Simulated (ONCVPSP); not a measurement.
# Building the ONCV potential for platinum (PBEsol, fully relativistic).

- Element: platinum
- Generator: ONCVPSP 4.0.1
- Type: optimised norm-conserving Vanderbilt (ONCV)
- Functional: PBEsol
- Relativity: fully relativistic
- Frozen core: [Kr] 4d10 4f14 5s2
- Valence charge: 16
- Reference configuration: 5p6 5d9 6p1
- Partial waves: s scattering state at 0.12 Ha: rc 1.95 bohr, ncon 4, nbas 7, qcut 3.8 1/bohr, 1 projector; 5p+6p: rc 2.20 bohr, ncon 5, nbas 10, qcut 5.2 1/bohr, 3 projectors, debl 1.3 Ha; 5d: rc 1.40 bohr, ncon 4, nbas 7, qcut 8 1/bohr, 2 projectors, debl 3.6 Ha
- Local potential: polynomial inside 1.35 bohr (lpopt 5, dvloc0 4 Ha)
- Core correction: Teter function, fcfact 2.5, rcfact 1.1

Open shells are filled in proportion to 2j + 1.

In the s channel the program set the typed energies aside and used 0.050 Ha.

Problem. Estimate the cutoffs (Ha) at which the residual kinetic energy of the hardest occupied pseudo-wave falls to 1 and 0.1 mHa per electron.

Solution. 19 Ha and 44 Ha.

Problem. Does the potential have ghost states?

Solution. Ghosts flagged at negative energy: s at -84.0 eV (a further GHOST(-) flag falls on a real empty level of the atom); no localised positive-energy state flagged. A true bound ghost makes a file unfit for plane-wave use.

Its largest configuration-test error is +23 meV (5p6 5d9 6s1 6p0). 1 of 4 tests not solved or not reliable.

The ONCVPSP run behind this took 7.6 s of wall time on one thread (processor not recorded).
